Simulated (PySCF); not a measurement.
Level of theory: B3LYP-D3(BJ)/def2-TZVP // BP86-D3(BJ)/def2-SVP in PySCF 2.14.0. Gas-phase values, no solvent. One relaxed conformer stands for a flexible species; it need not be the lowest. B3LYP has the VWN-RPA correlation part, as in Gaussian. 

Reference species: [Zn(OCH3)2] (neutral, multiplicity 1).

```yaml
coordination_number: 2
charge on the central atom (meta-Löwdin): 1.29 e
```

Changed species: [Zn(OCH3)(CH3)] (Y = CH3; the reference has Y = OCH3).

Question: Give the shifts of the coordination number and charge on the central atom (meta-Löwdin).

Answer: the coordination number hardly moves; the charge on the central atom (meta-Löwdin) falls by 0.15 e, to 1.14 e.
